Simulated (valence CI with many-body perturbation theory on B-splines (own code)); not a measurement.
**Level structure of Cf65+**

Computed by valence CI with perturbative core correlation (CI+MBPT): five valence electrons over a frozen Dirac-Fock core [Ar] 3d10, radial functions for each j: 11 s, 11 p, 10 d, 8 f, 5 g, 2 h, with the one-electron correlation potential Σ1 (screened to all orders), the two-electron term Σ2, the three-electron term Σ3, Breit, model QED; selected single and double excitations, second order for the rest, scaled by the run's own slope (own B-spline code, finite nucleus).

No measured spectrum was set against this ion. As an estimate, large intervals hold to a few tenths of a per cent, small ones and those within an open d or f shell to about a per cent. Among the levels kept, up to 2100 cm⁻¹ of a level comes from second order outside the variational space, and about a tenth of that is noise between levels of different J, which matters for small intervals.

Levels 46 to 90 of 163, with energies above the lowest level, (4s^2 4p1/2^2 4p3/2) J=3/2. "Leading %" is the weight of the configuration and term that name the level; weights of strongly mixed levels are sums over their largest components and can fall short. In the jj column 3d3/2^4 stands for four electrons in 3d with j = 3/2.

```csv
No.,Configuration,Term,J,E (Ry),Leading %,g,Leading jj,Second component
46,4s2 4p 4d2,4G°,7/2,74.217,46,1.007,4s^2 4p1/2 4d3/2 4d5/2 (88 %),13 % 4s2 4p 4d2 2G°
47,4s2 4p 4d2,2D°,5/2,74.408,22,1.037,4s^2 4p1/2 4d3/2 4d5/2 (89 %),18 % 4s2 4p 4d2 4F°
48,4s2 4p 4d2,2H°,9/2,74.497,46,0.996,4s^2 4p1/2 4d3/2 4d5/2 (79 %),24 % 4s2 4p 4d2 2G°
49,4s2 4p 4d2,4D°,3/2,74.739,40,1.135,4s^2 4p1/2 4d3/2 4d5/2 (95 %),19 % 4s2 4p 4d2 2D°
50,4s2 4p 4d2,4P°,1/2,74.900,49,1.781,4s^2 4p1/2 4d3/2 4d5/2 (98 %),27 % 4s2 4p 4d2 4D°
51,4s 4p4,4P,3/2,75.955,79,1.560,4s 4p1/2 4p3/2^3 (95 %),14 % 4s 4p4 2D
52,4s2 4p2 4f,4G°,7/2,76.076,31,1.027,4s^2 4p1/2 4p3/2 4f5/2 (57 %),12 % 4s2 4p2 4f 2G°
53,4s2 4p2 4f,4G°,5/2,76.089,35,0.962,4s^2 4p1/2 4p3/2 4f5/2 (80 %),25 % 4s2 4p2 4f 2D°
54,4s2 4p2 4f,2G°,7/2,76.158,46,0.988,4s^2 4p1/2 4p3/2 4f5/2 (74 %),10 % 4s2 4p 4d2 2F°
55,4s2 4p2 4f,4F°,3/2,76.305,69,0.576,4s^2 4p1/2 4p3/2 4f5/2 (96 %),14 % 4s2 4p2 4f 2D°
56,4s2 4p2 4f,2F°,5/2,76.313,26,1.002,4s^2 4p1/2 4p3/2 4f5/2 (50 %),11 % 4s2 4p 4d2 4F°
57,4s 4p4,2D,5/2,76.946,66,1.309,4s 4p1/2 4p3/2^3 (95 %),29 % 4s 4p4 4P
58,4s2 4p 4d2,2P°,3/2,76.963,20,1.193,4s^2 4p1/2 4d3/2 4d5/2 (70 %),19 % 4s2 4p 4d2 4D°
59,4s2 4p2 4f,2H°,9/2,77.157,37,1.032,4s^2 4p1/2 4p3/2 4f5/2 (72 %),26 % 4s2 4p2 4f 4G°
60,4s2 4p2 4f,2F°,5/2,77.222,31,1.059,4s^2 4p1/2 4p3/2 4f5/2 (58 %),10 % 4s2 4p2 4f 4F°
61,4s2 4p2 4f,2D°,3/2,77.388,38,1.068,4s^2 4p1/2 4p3/2 4f5/2 (74 %),23 % 4s2 4p2 4f 4D°
62,4s2 4p2 4f,2P°,1/2,77.474,63,0.423,4s^2 4p1/2 4p3/2 4f5/2 (98 %),36 % 4s2 4p2 4f 4D°
63,4s2 4p2 4f,4D°,7/2,77.659,34,1.170,4s^2 4p1/2 4p3/2 4f7/2 (43 %),16 % 4s2 4p2 4f 4G°
64,4s 4p4,2P,1/2,78.136,60,1.355,4s 4p1/2 4p3/2^3 (93 %),33 % 4s 4p4 4P
65,4s 4p4,2D,3/2,78.223,44,1.076,4s 4p1/2 4p3/2^3 (92 %),43 % 4s 4p4 2P
66,4s2 4p2 4f,4F°,9/2,78.263,44,1.224,4s^2 4p1/2 4p3/2 4f7/2 (96 %),34 % 4s2 4p2 4f 4G°
67,4s2 4p2 4f,2D°,5/2,78.477,44,1.202,4s^2 4p1/2 4p3/2 4f7/2 (96 %),34 % 4s2 4p2 4f 4D°
68,4s2 4p2 4f,2G°,7/2,78.515,36,1.104,4s^2 4p1/2 4p3/2 4f7/2 (66 %),19 % 4s2 4p2 4f 4F°
69,4s2 4p2 4f,2H°,11/2,78.722,64,1.146,4s^2 4p1/2 4p3/2 4f7/2 (99 %),35 % 4s2 4p2 4f 4G°
70,4s2 4p2 4f,2F°,7/2,78.728,65,1.146,4s^2 4p1/2 4p3/2 4f7/2 (79 %),10 % 4s2 4p2 4f 2G°
71,4s2 4p2 4f,2G°,9/2,78.809,61,1.110,4s^2 4p1/2 4p3/2 4f7/2 (83 %),14 % 4s2 4p2 4f 2H°
72,4s2 4p2 4f,2F°,5/2,79.381,47,1.001,4s^2 4p1/2 4p3/2 4f7/2 (94 %),33 % 4s2 4p2 4f 2D°
73,4s2 4p2 4f,2P°,3/2,79.491,50,1.132,4s^2 4p1/2 4p3/2 4f7/2 (92 %),35 % 4s2 4p2 4f 2D°
74,4s 4p2 4d2,4F,3/2,79.612,43,0.489,4s 4p1/2^2 4d3/2^2 (98 %),25 % 4s 4p2 4d2 6G
75,4s 4p2 4d2,4F,5/2,80.213,23,1.052,4s 4p1/2^2 4d3/2^2 (98 %),10 % 4s 4p2 4d2 6G
76,4s 4p2 4d2,4P,1/2,81.015,44,2.206,4s 4p1/2^2 4d3/2^2 (98 %),20 % 4s 4p2 4d2 6D
77,4s2 4p 4d2,4D°,7/2,82.356,32,1.221,4s^2 4p1/2 4d5/2^2 (86 %),27 % 4s2 4p 4d2 2F°
78,4s2 4p 4d2,2G°,9/2,82.456,32,1.113,4s^2 4p1/2 4d5/2^2 (90 %),24 % 4s2 4p 4d2 4G°
79,4s2 4p 4d2,2P°,3/2,82.543,29,1.288,4s^2 4p1/2 4d5/2^2 (93 %),23 % 4s2 4p 4d2 2D°
80,4s2 4p 4d2,2F°,5/2,82.612,39,1.077,4s^2 4p1/2 4d5/2^2 (95 %),25 % 4s2 4p 4d2 2D°
81,4s2 4p2 4d,2D,3/2,83.013,29,1.192,4s^2 4p3/2^2 4d3/2 (91 %),26 % 4s2 4p2 4d 4P
82,4s2 4p2 4d,2F,5/2,83.083,26,1.155,4s^2 4p3/2^2 4d3/2 (95 %),26 % 4s2 4p2 4d 4D
83,4s2 4p2 4d,2F,7/2,83.138,42,1.099,4s^2 4p3/2^2 4d3/2 (98 %),28 % 4s2 4p2 4d 2G
84,4s2 4p2 4d,4P,1/2,83.185,48,1.734,4s^2 4p3/2^2 4d3/2 (93 %),22 % 4s2 4p2 4d 2P
85,4s2 4p 4d2,2P°,1/2,83.475,69,0.653,4s^2 4p1/2 4d5/2^2 (97 %),21 % 4s2 4p 4d2 4D°
86,4s2 4p2 4d,2D,3/2,84.146,70,0.818,4s^2 4p3/2^2 4d3/2 (96 %),11 % 4s2 4p2 4d 4F
87,4s 4p2 4d2,4F,7/2,86.490,25,1.186,4s 4p1/2^2 4d3/2 4d5/2 (87 %),12 % 4s 4p2 4d2 6F
88,4s 4p2 4d2,4F,5/2,86.682,21,1.195,4s 4p1/2^2 4d3/2 4d5/2 (90 %),12 % 4s 4p2 4d2 6G
89,4s 4p2 4d2,2G,9/2,86.918,18,1.155,4s 4p1/2^2 4d3/2 4d5/2 (74 %),11 % 4s 4p2 4d2 4F
90,4s 4p2 4d2,4P,3/2,86.997,27,1.536,4s 4p1/2^2 4d3/2 4d5/2 (96 %),23 % 4s 4p2 4d2 6D
```

Where two levels of one J and parity lie close, their mixing, g and order are uncertain.

A run of the calculation behind this took 4.5 min of wall time on one thread of Arm Neoverse V2. The host was shared, so the time is rough.
